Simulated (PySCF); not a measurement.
C4H2ClFSi (SMILES C#C[Si](F)(Cl)C#C), singlet, at a GFN2-xTB geometry; M062X/6-31G, IEF-PCM(water) (PySCF).

PySCF was given this input:
```python
from pyscf import gto, scf, dft, solvent

mol = gto.M(
    atom='''
C    -2.45674481   -1.47505789    0.84347949
C    -1.51316310   -0.86388992    0.41936985
Si   -0.06108141    0.08291762   -0.21227129
F    -0.47326010    0.68033470   -1.65175945
Cl    0.39780545    1.63820608    0.97559583
C     1.38441717   -1.03188801   -0.48003718
C     2.33186306   -1.75269539   -0.64290127
H    -3.28689928   -2.00918283    1.20714635
H     3.16045338   -2.38299228   -0.79410772
''',
    basis='6-31g',
    verbose=4,
)

mf = dft.RKS(mol)
mf.xc = 'm062x'
mf = mf.PCM()
mf.with_solvent.method = 'IEF-PCM'
mf.with_solvent.eps = 78.3553
mf.kernel()
```

It wrote (shortened):

```
PySCF version 2.14.0

[INPUT] verbose = 4
[INPUT] num. atoms = 9
[INPUT] num. electrons = 66
[INPUT] charge = 0
[INPUT] spin (= nelec alpha-beta = 2S) = 0
[INPUT] symmetry False subgroup None
[INPUT] Mole.unit = angstrom
[INPUT] Symbol           X                Y                Z      unit          X                Y                Z       unit  Magmom
[...]
nuclear repulsion = 375.118255486718
number of shells = 43
number of NR pGTOs = 210
number of NR cGTOs = 75
basis = 6-31g
ecp = {}

******** <class 'pyscf.solvent._attach_solvent.PCMRKS'> ********
method = PCMRKS
initial guess = minao
damping factor = 0
level_shift factor = 0
DIIS = <class 'pyscf.scf.diis.CDIIS'>
diis_start_cycle = 1
diis_space = 8
diis_damp = 0
SCF conv_tol = 1e-09
SCF conv_tol_grad = None
SCF max_cycles = 50
direct_scf = True
direct_scf_tol = 1e-13
XC library pyscf.dft.libxc version 7.1.2
    S. Lehtola, C. Steigemann, M. J. T. Oliveira, and M. A. L. Marques,  SoftwareX 7, 1–5 (2018)
XC functionals = m062x
    Y. Zhao and D. G. Truhlar,  Theor. Chem. Acc. 120, 215 (2008)
    Y. Zhao and D. G. Truhlar,  Theor. Chem. Acc. 120, 215 (2008)
radial grids:
    Treutler-Ahlrichs [JCP 102, 346 (1995); DOI:10.1063/1.469408] (M4) radial grids

becke partition: Becke, JCP 88, 2547 (1988); DOI:10.1063/1.454033
pruning grids: <function nwchem_prune>
grids dens level: 3
symmetrized grids: False
atomic radii adjust function: <function treutler_atomic_radii_adjust>
small_rho_cutoff = 0
******** <class 'pyscf.solvent.pcm.PCM'> (In testing) ********

WARN: PCM is an experimental feature. It is still in testing.
Features and APIs may be changed in the future.

lebedev_order = 29 (302 grids per sphere)
eps = 78.3553
frozen = False
Set gradient conv threshold to 3.16228e-05
Initial guess from minao.
tot grids = 128416
PCM E_diel = -0.000245356584845965
Solvent Energy = -0.000245356584845965
init E= -1003.92502237848
[...]
PCM E_diel = -0.0141280323391296
Solvent Energy = -0.0141280323391296
cycle= 1 E= -1002.76921503305  delta_E= 1.16  |g|= 0.564  |ddm|= 3.29
[...]
PCM E_diel = -0.0102142836765142
Solvent Energy = -0.0102142836765142
cycle= 2 E= -1002.80078509202  delta_E= -0.0316  |g|= 0.548  |ddm|= 1.55
[...]
PCM E_diel = -0.0109163943035503
Solvent Energy = -0.0109163943035503
cycle= 3 E= -1002.853596388  delta_E= -0.0528  |g|= 0.0752  |ddm|= 0.574
[...]
PCM E_diel = -0.0113947438696297
Solvent Energy = -0.0113947438696297
cycle= 4 E= -1002.8546643575  delta_E= -0.00107  |g|= 0.0274  |ddm|= 0.108
[...]
PCM E_diel = -0.0109553800036195
Solvent Energy = -0.0109553800036195
cycle= 5 E= -1002.8548083193  delta_E= -0.000144  |g|= 0.0141  |ddm|= 0.032
[...]
PCM E_diel = -0.0111379228750143
Solvent Energy = -0.0111379228750143
cycle= 6 E= -1002.85485981866  delta_E= -5.15e-05  |g|= 0.00163  |ddm|= 0.0152
[...]
PCM E_diel = -0.0111294138076991
Solvent Energy = -0.0111294138076991
cycle= 7 E= -1002.85486069515  delta_E= -8.76e-07  |g|= 0.000251  |ddm|= 0.00267
[...]
PCM E_diel = -0.0111279395777136
Solvent Energy = -0.0111279395777136
cycle= 8 E= -1002.85486072095  delta_E= -2.58e-08  |g|= 7.27e-05  |ddm|= 0.000626
[...]
PCM E_diel = -0.011128012297584
Solvent Energy = -0.011128012297584
cycle= 9 E= -1002.85486072296  delta_E= -2.01e-09  |g|= 2.47e-05  |ddm|= 0.000154
[...]
PCM E_diel = -0.0111279623053545
Solvent Energy = -0.0111279623053545
cycle= 10 E= -1002.85486072321  delta_E= -2.5e-10  |g|= 2.01e-06  |ddm|= 4.67e-05
[...]
PCM E_diel = -0.0111279235458191
Solvent Energy = -0.0111279235458191
Extra cycle  E= -1002.85486072321  delta_E= -2.96e-12  |g|= 1.54e-06  |ddm|= 4.86e-06
converged SCF energy = -1002.85486072321
```
